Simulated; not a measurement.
All-electron atom: the promethium ion Pm33+ in [Ar] 3d10.

Method: non-relativistic Kohn-Sham, BLYP, spin-polarised, spherical densities, point nucleus; relativity is left out, which matters for an element this heavy; computed with a radial shooting solver on a logarithmic mesh with Libxc functionals.

Energy parts (eV):
total: -246443.01
kinetic: 246403.74
electron-nucleus: -544338.97
Hartree: 56311.61
exchange-correlation: -4819.39

Orbitals (lengths in bohr, moments of r in powers of bohr):
orbital,occ.,eigenvalue (eV),<r^4>
1s,2,-43858.34,1.728e-06
2s,2,-7947.699,0.0002920
2p,6,-7611.807,0.0001866
3s,2,-2628.628,0.01022
3p,6,-2482.648,0.009286
3d,10,-2215.108,0.006555
4s,0,-1286.170,0.1495
4p,0,-1225.792,0.1525

The highest occupied level is 3d at -2215.1 eV. Virial ratio -V/T = 2.00016. Summed over all electrons, <r^2> = 1.335 bohr^2, which gives a Langevin (diamagnetic) susceptibility term of -1.06 x 10^-6 cm^3/mol. The electron density at the nucleus is 1.607e+05 e/bohr^3. For comparison, the ionisation energy in NIST's Atomic Spectra Database is 2251 eV (theoretical). In exact Kohn-Sham theory the highest level is minus the ionisation energy, but local and semilocal functionals leave it too shallow, through self-interaction and a potential that decays too fast; potentials with the right tail come closer. The density falls to 0.001 e/bohr^3 at r = 0.83 bohr.

Timing: the run behind this took 0.13 s of wall time on one thread (processor not recorded).
